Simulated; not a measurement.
Values are calculated unless marked as measured or tabulated.
Species: Bk24+. Configuration: [Xe] 4f14 5d5 (the NIST ground configuration).

Level of theory: scalar-relativistic Kohn-Sham, exchange-only LDA, spin-polarised, spherical densities, point nucleus; open shells are filled with parallel spins first (spin-orbit coupling, left out, can overturn this in heavy ions) (a radial shooting solver on a logarithmic mesh with Libxc functionals).

Energy parts (eV):
part                   energy
total              -866391.73
kinetic            1047575.64
electron-nucleus  -2176044.05
Hartree             274921.56
exchange            -12844.89

Orbitals (lengths in bohr, moments of r in powers of bohr; <r^-3> diverges for s and p1/2):
\begin{tabular}{lrrrrr}
orbital & occ. & eigenvalue (eV) & <r^4> & <r^2> & <r^-3> \\ \hline
1s up & 1 & -132872.0 & 1.463e-07 & 0.0002240 & - \\
1s down & 1 & -132871.9 & 1.463e-07 & 0.0002240 & - \\
2s up & 1 & -25843.73 & 0.00001951 & 0.003325 & - \\
2s down & 1 & -25842.19 & 0.00001951 & 0.003325 & - \\
2p up & 3 & -21132.12 & 0.00001888 & 0.003070 & 59720 \\
2p down & 3 & -21130.74 & 0.00001888 & 0.003070 & 59730 \\
3s up & 1 & -7072.067 & 0.0006858 & 0.02131 & - \\
3s down & 1 & -7071.181 & 0.0006857 & 0.02131 & - \\
3p up & 3 & -5781.543 & 0.0008554 & 0.02339 & 14810 \\
3p down & 3 & -5780.615 & 0.0008552 & 0.02339 & 14810 \\
3d up & 5 & -4760.417 & 0.0006640 & 0.01955 & 1563 \\
3d down & 5 & -4759.152 & 0.0006640 & 0.01955 & 1563 \\
4s up & 1 & -2278.883 & 0.01333 & 0.09670 & - \\
4s down & 1 & -2277.306 & 0.01331 & 0.09668 & - \\
4p up & 3 & -1856.651 & 0.01897 & 0.1144 & 4048 \\
4p down & 3 & -1855.044 & 0.01891 & 0.1143 & 4048 \\
4d up & 5 & -1467.147 & 0.02309 & 0.1233 & 395.2 \\
4d down & 5 & -1465.274 & 0.02296 & 0.1230 & 395.6 \\
4f up & 7 & -1067.155 & 0.02332 & 0.1166 & 91.17 \\
4f down & 7 & -1065.234 & 0.02306 & 0.1161 & 91.38 \\
5s up & 1 & -935.7865 & 0.1925 & 0.3753 & - \\
5s down & 1 & -928.7660 & 0.1907 & 0.3733 & - \\
5p up & 3 & -791.8058 & 0.2884 & 0.4584 & 1167 \\
5p down & 3 & -783.8689 & 0.2869 & 0.4567 & 1177 \\
5d up & 5 & -646.8319 & 0.4263 & 0.5527 & 107.7 \\
5d down & 0 & -638.5362 & 0.4268 & 0.5522 & 108.2 \\
\end{tabular}

The highest occupied level is 5d up at -646.83 eV. The density falls to 0.001 e/bohr^3 at r = 1.61 bohr.

Run time: the calculation behind this needed 0.28 s on one thread (processor not recorded).
